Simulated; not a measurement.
Reactions of CH6FInOSi (`[CH3][In]([F])[O][SiH3]`).

Computed with an electronic-structure code on PBE0-D4/def2-TZVP structures; ΔE is electronic, products minus reactants. CCSD(T)/CBS is the MP2 limit (def2-TZVPP, def2-QZVPP) plus CCSD(T) − MP2 in def2-TZVPP, frozen cores. Functionals use def2-TZVPP. def2 core potentials past Kr. For Br, Ga, In, V outer-core shells are correlated without core-valence functions, which leaves a few kJ/mol of doubt a bond. Scalar relativity is left out up to krypton. One conformer a species, not always the lowest. Close contacts that the SMILES don't draw, and that count in the energies: O···In 2.38 Å in `[CH3][In]([F])[O][Si](O)(O)O`.

```tsv
reaction	PBE0-D4 (kJ/mol)	PBE-D4 (kJ/mol)	CCSD/CBS(def2) (kJ/mol)	ωB97X-V (kJ/mol)
`[CH3][In]([F])[O][SiH3]` + `O[Si](O)(O)O[SiH2]F` → `[CH3][In]([F])[O][Si](O)(O)O` + `F[SiH2]O[SiH3]`	-30	-30	-33	-34
`[CH3][In]([F])[O][SiH3]` + `CBOCO` → `OCOB[SiH3]` + `C[O][In]([CH3])[F]`	223	209	243	229
`[CH3][In]([F])[O][SiH3]` + `N[SiH](O)Cl` → `N[SiH](Cl)O[SiH3]` + `[CH3][In]([OH])[F]`	3	0	5	4
`[CH3][In]([F])[O][SiH3]` + `C=CCN` → `C=CCN[SiH3]` + `[CH3][In]([OH])[F]`	48	42	58	54
`[CH3][In]([F])[O][SiH3]` + `CCOCCCl` → `[F][In]([Cl])[O][SiH3]` + `CCCOCC`	-117	-109	-119	-120
`[CH3][In]([F])[O][SiH3]` + `[F][Ga]([F])[SH]` → `[F][In]([SH])[O][SiH3]` + `[CH3][Ga]([F])[F]`	-12	-11	-14	-12
`[CH3][In]([F])[O][SiH3]` + `[SiH3][AlH][Br]` → `[CH3][In]([F])[SiH3]` + `[SiH3][O][AlH][Br]`	-142	-137	-143	-142
`[CH3][In]([F])[O][SiH3]` + `C[O][Al]([OH])[O][SiH3]` → `[OH][Al]([O][SiH3])[O][SiH3]` + `C[O][In]([CH3])[F]`	-8	-10	-7	-7
`[CH3][In]([F])[O][SiH3]` + `F[Si](F)(Cl)O[SiH3]` → `[CH3][In]([F])[F]` + `F[Si](Cl)(O[SiH3])O[SiH3]`	-5	-7	3	-5
`[CH3][In]([F])[O][SiH3]` + `C[N](C)[V](=[NH])([NH2])[NH2]` → `C[N](C)[In]([CH3])[O][SiH3]` + `[NH]=[V]([NH2])([NH2])[F]`	-20	-19	-13	-23
```

Question: Give the CCSD(T)/CBS values in the same order. (Best estimate.)

Answer: The calculation gave: -36, 238, 4, 56, -116, -13, -140, -8, 3, -7 kJ/mol.

Largest T1 diagnostic: 0.031, for `[NH]=[V]([NH2])([NH2])[F]`, so its coupled-cluster energy is less sure.

Wall times of runs on species here (5 to 19 atoms): PBE-D4/def2-TZVPP single point (29 runs), 1.4 to 25 s each on 2 to 8 threads, plus one NVIDIA H100 GPU for 9 of the runs; PBE0-D4/def2-TZVP vibrational analysis (24 runs), 53 s to 4.4 min each on 2 to 8 threads, plus one NVIDIA H100 GPU for 5 of the runs. They ran on various AMD EPYC, Arm Neoverse and Intel Xeon processors (where recorded). Some hosts and some GPUs were shared with other jobs. The program was a development build.
